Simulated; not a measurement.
`CCOB(F)Cl` + `C[S][Hf]([OH])([F])[Cl]` → `C[O][Hf]([F])([Cl])[S]C` + `COB(F)Cl`  (substitution at a C–C bond)

Program: an electronic-structure code. Geometries: PBE0-D4/def2-TZVP. ΔE: electronic, gas phase. CCSD(T)/CBS is the MP2 limit (def2-TZVPP, def2-QZVPP) plus CCSD(T) − MP2 in def2-TZVPP, frozen cores. Elements past krypton have def2 core potentials. For Hf outer-core shells are correlated without core-valence functions, which leaves a few kJ/mol of doubt a bond. One conformer a species, not always the lowest.

```
                  species  CCSD(T)/CBS(def2) energy (Eh)
              `CCOB(F)Cl`                     -738.80871
`C[S][Hf]([OH])([F])[Cl]`                    -1121.15443
`C[O][Hf]([F])([Cl])[S]C`                    -1160.39877
               `COB(F)Cl`                     -699.54205
```

(1) Work out ΔE.

Largest T1 diagnostic among the species: 0.015.

Results:

(1) ΔE = (-1160.39877) + (-699.54205) − (-738.80871) − (-1121.15443) = 0.02232 Eh = +58.6 kJ/mol.

In def2-TZVPP, CCSD(T) changes the Hartree–Fock value by +3.3 kJ/mol (the triples alone add −0.6 kJ/mol) and MP2 changes it by +6.6 kJ/mol.

Wall times of runs on species here: PBE0-D4/def2-TZVP vibrational analysis (2 runs), 1.9 to 2.6 min each. They ran on 2 to 4 threads of AMD EPYC 7B13 (where recorded). Some shared hosts; development build.
